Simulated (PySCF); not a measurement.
hydrogen sulfate (HO4S), SMILES O=S(=O)([O-])O, charge -1. Atoms are numbered in the order given.

```xyz
6

O      1.4349    -0.2715    -0.5528
S     -0.1513     0.0272     0.0290
O      0.0635     0.0045     1.5075
O     -0.9438    -1.1019    -0.5110
O     -0.4965     1.3538    -0.5341
H      1.9569    -0.3144     0.2593
```
Charge -1, spin multiplicity 1.

The structure is a stationary point at B3LYP-D3(BJ)/def2-SVPD. The values are those of a single conformer.

All values below come from HF/def2-SVPD (PySCF).

Mulliken values depend strongly on the basis, most of all with diffuse functions as here. Atomic charges (e):

| atom | Mulliken | meta-Löwdin | IAO |
|---|---|---|---|
| O1 | -0.82 | -0.76 | -0.81 |
| S2 | 2.55 | 2.28 | 2.47 |
| O3 | -1.04 | -0.97 | -1.02 |
| O4 | -1.01 | -0.94 | -1.00 |
| O5 | -1.01 | -0.94 | -1.00 |
| H6 | 0.34 | 0.33 | 0.37 |
